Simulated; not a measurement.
Gas-phase electronic energies from the program, PBE0-D4/def2-TZVP geometries. CBS: MP2 limit from def2 TZ/QZ plus the TZ coupled-cluster correction, frozen cores. This one scheme is used for every species. Functionals use def2-TZVPP. One conformer a species, not always the lowest.

`OB(O)O` + `Fc1ccsc1` → `OB(O)c1ccsc1` + `OF`  (formal exchange of groups at a B–O bond)

**Question.** Is it downhill or uphill in electronic energy at CCSD(T)/CBS, and by how much? (Best estimate.)

**Answer.** Computed: Uphill: ΔE = +103.9 kcal/mol.

**Question.** What do these levels give: ωB97X-V, PBE, HF/def2-TZVPP, HF/def2-QZVPP, HF/CBS(def2), CCSD/CBS(def2)? (Best estimate.)

**Answer.** The program gave: ωB97X-V 103.0, PBE 98.9, HF/def2-TZVPP 115.6, HF/def2-QZVPP 116.1, HF/CBS(def2) 116.2, CCSD/CBS(def2) 106.4 kcal/mol.

Largest T1 diagnostic among the species: 0.013.

The D4 term adds −2.0 kcal/mol with B3LYP and −1.2 kcal/mol with PBE0; it sums over pairs of atoms, weighted by their polarisabilities, and B3LYP, whose exchange is more repulsive, gets the larger term. From PBE to PBE0 (25 % exact exchange), in def2-TZVPP and without D4, ΔE moves by +5.3 kcal/mol. In def2-TZVPP, CCSD(T) changes the Hartree–Fock value by −12.8 kcal/mol (the triples alone add −2.5 kcal/mol) and MP2 changes it by −9.2 kcal/mol.

B3LYP here is the variant with VWN-RPA as its local correlation; programs differ in this.

Wall times of runs on species here (3 to 13 atoms): PBE0-D4/def2-TZVPP single point (4 runs), 0.3 to 3.9 s each on 2 threads, plus one NVIDIA H100 GPU for one of the runs; PBE0-D4/def2-TZVP vibrational analysis (2 runs), 3.3 to 52 s each on 2 threads, plus one NVIDIA H100 GPU for one of the runs. The processor was AMD EPYC 7R13. The hosts and some GPUs were shared with other jobs. The program was a development build.
